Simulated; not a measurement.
The numbers below are computed, except where a source is named.
Rn4.75+, 81.25 electrons, occupied as [Xe] 4f14 5d10 6p(up 1.5, down 1.5) 6s(up 0.25, down 0) (fractional occupations, a model configuration).

Level of theory: scalar-relativistic Kohn-Sham, PBE, spin-polarised, spherical densities, point nucleus (a radial shooting solver on a logarithmic mesh with Libxc functionals).

Energy parts (eV):
| part | energy |
|---|---|
| total | -640838.31 |
| kinetic | 735517.26 |
| electron-nucleus | -1603890.63 |
| Hartree | 238900.47 |
| exchange-correlation | -11365.41 |

Orbitals (lengths in bohr, moments of r in powers of bohr; <r^-3> diverges for s and p1/2; r(max) is where P^2 peaks; r(90%) holds 90 % of the orbital's charge):
| orbital | occ. | eigenvalue (eV) | r(max) | r(90%) | <1/r> | <r^-3> |
|---|---|---|---|---|---|---|
| 1s up | 1 | -98710.45 | 0.009115 | 0.0277 | 109.5 | - |
| 1s down | 1 | -98710.43 | 0.009115 | 0.0277 | 109.5 | - |
| 2s up | 1 | -18021.19 | 0.05338 | 0.0985 | 25.75 | - |
| 2s down | 1 | -18021.18 | 0.05338 | 0.0985 | 25.75 | - |
| 2p up | 3 | -15282.55 | 0.04490 | 0.0947 | 22.18 | 35870 |
| 2p down | 3 | -15282.55 | 0.04490 | 0.0947 | 22.18 | 35870 |
| 3s up | 1 | -4462.714 | 0.1507 | 0.239 | 9.526 | - |
| 3s down | 1 | -4462.706 | 0.1507 | 0.239 | 9.526 | - |
| 3p up | 3 | -3688.692 | 0.1519 | 0.248 | 8.506 | 8476 |
| 3p down | 3 | -3688.684 | 0.1519 | 0.248 | 8.506 | 8476 |
| 3d up | 5 | -2949.043 | 0.1239 | 0.233 | 7.949 | 995.1 |
| 3d down | 5 | -2949.036 | 0.1239 | 0.233 | 7.949 | 995.1 |
| 4s up | 1 | -1107.238 | 0.3373 | 0.510 | 4.127 | - |
| 4s down | 1 | -1107.226 | 0.3373 | 0.510 | 4.127 | - |
| 4p up | 3 | -853.9098 | 0.3577 | 0.552 | 3.680 | 2143 |
| 4p down | 3 | -853.8958 | 0.3577 | 0.552 | 3.680 | 2143 |
| 4d up | 5 | -576.1790 | 0.3621 | 0.591 | 3.318 | 225.5 |
| 4d down | 5 | -576.1630 | 0.3621 | 0.591 | 3.318 | 225.5 |
| 4f up | 7 | -273.4944 | 0.3207 | 0.638 | 2.952 | 48.02 |
| 4f down | 7 | -273.4773 | 0.3207 | 0.638 | 2.952 | 48.02 |
| 5s up | 1 | -257.9659 | 0.7192 | 1.09 | 1.794 | - |
| 5s down | 1 | -257.9347 | 0.7193 | 1.09 | 1.794 | - |
| 5p up | 3 | -183.9021 | 0.8001 | 1.24 | 1.547 | 448.5 |
| 5p down | 3 | -183.8598 | 0.8001 | 1.24 | 1.548 | 448.7 |
| 5d up | 5 | -101.6825 | 0.9312 | 1.55 | 1.239 | 35.54 |
| 5d down | 5 | -101.5885 | 0.9309 | 1.55 | 1.240 | 35.61 |
| 6s up | 0.25 | -72.3565 | 1.582 | 2.41 | 0.7627 | - |
| 6s down | 0 | -72.1004 | 1.582 | 2.41 | 0.7626 | - |
| 6p up | 1.5 | -54.1998 | 1.863 | 2.85 | 0.6357 | 79.68 |
| 6p down | 1.5 | -53.9686 | 1.865 | 2.86 | 0.6347 | 79.33 |

The highest occupied level is 6p down at -53.969 eV. The configuration is held as typed, so some empty levels lie below it. Summed over all electrons, <r^2> = 39.93 bohr^2, which gives a Langevin (diamagnetic) susceptibility term of -31.6 x 10^-6 cm^3/mol. The density falls to 0.001 e/bohr^3 at r = 3.53 bohr.

Cost: the calculation behind this took 0.34 s on one thread (processor not recorded).
